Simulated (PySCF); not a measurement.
HCl2Ga (SMILES [Cl][GaH][Cl]), singlet, geometry from GFN2-xTB (such geometries of metal compounds can be far from the true shape).

PySCF was given this input:
```python
from pyscf import gto, scf, dft, solvent

mol = gto.M(
    atom='''
Ga   -0.330807   -0.381777    0.118135
H    -1.321233   -1.524808    0.471828
Cl    1.577912   -0.347839    0.949555
Cl   -0.896957    1.133716   -1.192733
''',
    basis='cc-pvdz',
    charge=0,
    spin=0,
    verbose=3,
)

mf = dft.RKS(mol)
mf.xc = 'm062x'
mf = mf.PCM()
mf.with_solvent.method = 'IEF-PCM'
mf.with_solvent.eps = 35.688
mf.with_solvent.lebedev_order = 41
mf.kernel()
mf.analyze()
```

Task: Estimate the total energy that M062X/cc-pVDZ, IEF-PCM(acetonitrile) (PySCF) returns for this input.

Result: -2845.9033 Eh

Task: Give the dipole moment at the level M062X/cc-pVDZ, IEF-PCM(acetonitrile).

Result: 1.81 D

Task: Give the HOMO energy at the level M062X/cc-pVDZ, IEF-PCM(acetonitrile).

Result: -10.07 eV

Task: Predict the number of basis functions from M062X/cc-pVDZ, IEF-PCM(acetonitrile).

Result: 68

Task: Give the nuclear repulsion energy at the level M062X/cc-pVDZ, IEF-PCM(acetonitrile).

Result: 326.6753 Eh

Task: Roughly what does it cost on one core?

Result: about 15 core-seconds (a rough figure).
